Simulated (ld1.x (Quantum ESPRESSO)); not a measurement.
**How hard is this Al TM semilocal potential?**

- Element: Al (Z = 13)
- Generator: ld1.x (Quantum ESPRESSO) 7.5
- Type: norm-conserving Troullier–Martins (semilocal form)
- Functional: LDA (PZ)
- Relativity: scalar-relativistic
- Frozen core: [Ne]
- Valence charge: 3
- Reference configuration: 3s2 3p1
- Partial waves: 3s (bound): rc 2.10 bohr; 3p (bound): rc 3.00 bohr
- Local potential: the p channel
- Core correction: a·sin(br)/r model core inside 1.35 bohr

The pseudo-atom Hamiltonian at the reference potential is diagonalised in spherical Bessel functions j_l(qr) that vanish at 20 bohr, with q² up to the cutoff. All-electron valence levels (Ry): 3s -0.5759, 3p -0.2050.

Problem. How do the lowest levels (Ry) of each channel move with the cutoff, and are there ghosts?

Solution.

| cutoff (Ry) | s #1 | p #1 | Σ f·Δε (mRy) |
| --- | --- | --- | --- |
| 8 | -0.5684 | -0.2049 | 15.2 |
| 12 | -0.5738 | -0.2050 | 4.2 |
| 18 | -0.5743 | -0.2050 | 3.3 |
| 21 | -0.5748 | -0.2050 | 2.2 |
| 30 | -0.5758 | -0.2050 | 0.3 |
| 40 | -0.5759 | -0.2050 | 0.1 |
| 400 | -0.5759 | -0.2050 | 0.0 |

Result: no extra level below or beside the all-electron valence levels (s, p tested); the semilocal form is local in each channel, so this says nothing of the separable form that plane-wave codes build from it; 10 mRy is reached at 10 Ry and 1 mRy at 30 Ry.

Timing: the calculation behind this took 1.2 s (wall time) on one thread (processor not recorded).
